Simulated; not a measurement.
Reactions of ClFH₄O₂Si₂, SMILES `O[SiH](F)O[SiH2]Cl`.

Program: an electronic-structure code. Geometries: PBE0-D4/def2-TZVP. ΔE: electronic, gas phase. CBS: MP2 limit from def2 TZ/QZ plus the TZ coupled-cluster correction, frozen cores. This one scheme is used for every species, atoms too. Functionals use def2-TZVPP. B3LYP here is the variant with VWN-RPA as its local correlation; programs differ in this. No spin–orbit coupling; open shells (•) take unrestricted orbitals. Spin–orbit coupling would lower the free atoms: a little for Cl. For Ge outer-core shells are correlated without core-valence functions, so the limit isn't a true one: a few kJ/mol of doubt a bond, and 10 to 20 or more in all where bonds break to atoms. Scalar relativity is left out up to krypton. Each species was taken in one conformer, which may not be the lowest.

```json
{"reaction": "`O[SiH](F)O[SiH2]Cl` + `C=C(C)F` → `F[SiH2]O[SiH2]Cl` + `C/C(F)=C\\O`", "B3LYP-D4 (kcal/mol)": "50.2", "ωB97X-V (kcal/mol)": "49.9", "ωB97M-V (kcal/mol)": "51.3", "PBE0-D4 (kcal/mol)": "49.0", "CCSD(T)/CBS(def2) (kcal/mol)": "52.2"}
{"reaction": "`O[SiH](F)O[SiH2]Cl` + `CN[SiH](O)O` → `O[SiH](O)N[SiH2]Cl` + `CO[SiH](O)F`", "B3LYP-D4 (kcal/mol)": "15.2", "ωB97X-V (kcal/mol)": "14.9", "ωB97M-V (kcal/mol)": "14.9", "PBE0-D4 (kcal/mol)": "14.6", "CCSD(T)/CBS(def2) (kcal/mol)": "15.7"}
{"reaction": "`O[SiH](F)O[SiH2]Cl` + `[NH2][GeH3]` → `Cl[SiH2][NH][GeH3]` + `O[SiH](O)F`", "B3LYP-D4 (kcal/mol)": "11.4", "ωB97X-V (kcal/mol)": "10.8", "ωB97M-V (kcal/mol)": "10.6", "PBE0-D4 (kcal/mol)": "9.9", "CCSD(T)/CBS(def2) (kcal/mol)": "10.5"}
{"reaction": "`O[SiH](F)O[SiH2]Cl` + `CO[SiH](C)O` → `C[Si@H](O)O[Si@@H](O)F` + `CO[SiH2]Cl`", "B3LYP-D4 (kcal/mol)": "-1.9", "ωB97X-V (kcal/mol)": "-2.2", "ωB97M-V (kcal/mol)": "-2.3", "PBE0-D4 (kcal/mol)": "-2.2", "CCSD(T)/CBS(def2) (kcal/mol)": "-2.1"}
{"reaction": "`O[SiH](F)O[SiH2]Cl` + `N#CBF` → `O[SiH2]O[SiH2]Cl` + `N#CB(F)F`", "B3LYP-D4 (kcal/mol)": "4.4", "ωB97X-V (kcal/mol)": "4.4", "ωB97M-V (kcal/mol)": "4.3", "PBE0-D4 (kcal/mol)": "3.3", "CCSD(T)/CBS(def2) (kcal/mol)": "5.3"}
{"reaction": "`O[SiH](F)O[SiH2]Cl` + `CBN` → `CB(N)[SiH2]Cl` + `O[SiH](O)F`", "B3LYP-D4 (kcal/mol)": "32.8", "ωB97X-V (kcal/mol)": "32.0", "ωB97M-V (kcal/mol)": "32.9", "PBE0-D4 (kcal/mol)": "29.1", "CCSD(T)/CBS(def2) (kcal/mol)": "32.5"}
{"reaction": "`O[SiH](F)O[SiH2]Cl` → Cl• + `O[SiH](F)O[SiH2]`•", "B3LYP-D4 (kcal/mol)": "113.0", "ωB97X-V (kcal/mol)": "118.1", "ωB97M-V (kcal/mol)": "119.7", "PBE0-D4 (kcal/mol)": "115.4", "CCSD(T)/CBS(def2) (kcal/mol)": "118.9"}
{"reaction": "`O[SiH](F)O[SiH2]Cl` + `CCN` → `CCN[SiH2]Cl` + `O[SiH](O)F`", "B3LYP-D4 (kcal/mol)": "12.8", "ωB97X-V (kcal/mol)": "12.4", "ωB97M-V (kcal/mol)": "12.2", "PBE0-D4 (kcal/mol)": "11.4", "CCSD(T)/CBS(def2) (kcal/mol)": "12.5"}
```

Largest T1 diagnostic: 0.015, for `N#CBF`.

Wall-clock times of runs on species here (5 to 14 atoms): PBE0-D4/def2-TZVPP single point (21 runs), 0.8 to 13 s each on 2 to 4 threads, plus one NVIDIA H100 GPU for 3 of the runs; B3LYP-D4/def2-TZVPP single point (21 runs), 1.2 to 12 s each on 2 to 4 threads, plus one NVIDIA H100 GPU for 3 of the runs; wB97X-V/def2-TZVPP single point (21 runs), 2.6 to 18 s each on 2 to 4 threads, plus one NVIDIA H100 GPU for 3 of the runs; wB97M-V/def2-TZVPP single point (21 runs), 3.1 to 20 s each on 2 to 4 threads, plus one NVIDIA H100 GPU for 3 of the runs; PBE0-D4/def2-TZVP relaxation (21 runs), 7.5 s to 2.4 min each on 2 to 4 threads, plus one NVIDIA H100 GPU for 4 of the runs; PBE0-D4/def2-TZVP vibrational analysis (14 runs), 36 s to 3.2 min each on 2 to 4 threads. They ran on various AMD EPYC, Arm Neoverse and Intel Xeon processors (where recorded). Some hosts and some GPUs were shared with other jobs. The program was a development build.
